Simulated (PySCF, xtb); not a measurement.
C₃H₂F₂O, SMILES C1C(=C(F)O1)F.

Harmonic wavenumbers (cm⁻¹) from GFN2-xTB (xtb 6.7.1) at its own minimum, in rising order: 262, 270, 284, 445, 491, 676, 769, 941, 1002, 1052, 1073, 1169, 1255, 1314, 1419, 1839, 3004, 3007.

Task: What does B3LYP-D3(BJ)/def2-SVP (PySCF) give at its own minimum? (The exact figures need the calculation; the answer reports its results.)

Result: 254, 283, 306, 490, 593, 719, 776, 904, 1004, 1095, 1107, 1208, 1320, 1421, 1476, 1891, 3078, 3152. Paired by order, the mean absolute difference is 50 cm⁻¹ and the zero-point energies are 29.0 and 30.1 kcal/mol.
